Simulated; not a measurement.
The thorium ion Th9+, configuration [Hg] 6p1. Calculated with a radial shooting solver on a logarithmic mesh with Libxc functionals: scalar-relativistic Kohn-Sham, LDA (Slater exchange, Perdew-Wang correlation), spin-polarised, spherical densities, finite nucleus; open shells are filled with parallel spins first (spin-orbit coupling, left out, can overturn this in heavy ions); Fermi nuclear charge, rms radius 5.7848 fm.

Normalised radial functions P(r) = r R(r), r in bohr:

r           5p up  5p down  6p down
0.002048   0.0152   0.0152   0.0075
0.002731   0.0239   0.0239   0.0118
0.003642   0.0375   0.0375   0.0185
0.004858   0.0582   0.0582   0.0287
0.006479   0.0891   0.0891   0.0440
0.008642   0.1332   0.1333   0.0658
0.01153    0.1929   0.1929   0.0952
0.01537    0.2659   0.2660   0.1312
0.02067    0.3430   0.3431   0.1691
0.02757    0.3918   0.3919   0.1930
0.03677    0.3674   0.3675   0.1805
0.04904    0.2173   0.2173   0.1058
0.06541   -0.0721  -0.0722  -0.0374
0.08724   -0.4046  -0.4047  -0.2007
0.1164    -0.5447  -0.5448  -0.2662
0.1552    -0.2573  -0.2573  -0.1178
0.2086     0.3905   0.3906   0.2035
0.2783     0.7861   0.7864   0.3776
0.3712     0.3881   0.3882   0.1343
0.495     -0.6013  -0.6016  -0.3632
0.6603    -1.3116  -1.3121  -0.5465
0.8806    -1.2073  -1.2076  -0.0820
1.175     -0.6381  -0.6373   0.6520
1.567     -0.1941  -0.1928   0.9691
2.106     -0.0287  -0.0283   0.6716
2.809     -0.0019  -0.0019   0.2413
3.747     0.0000  0.0000   0.0402
4.997     0.0000  0.0000   0.0026

5p up: eigenvalue -300.67 eV, 3 radial nodes at r = 0.0614, 0.176, 0.419 bohr, <r> = 0.780 bohr, 90 % of the charge inside 1.11 bohr. 5p down: eigenvalue -300.50 eV, 3 radial nodes at r = 0.0614, 0.176, 0.419 bohr, <r> = 0.780 bohr, 90 % of the charge inside 1.11 bohr. 6p down (empty): eigenvalue -118.94 eV, 4 radial nodes at r = 0.0612, 0.174, 0.402, 0.910 bohr, <r> = 1.62 bohr, 90 % of the charge inside 2.27 bohr.

The run behind this took 0.29 s of wall time on one thread (processor not recorded).
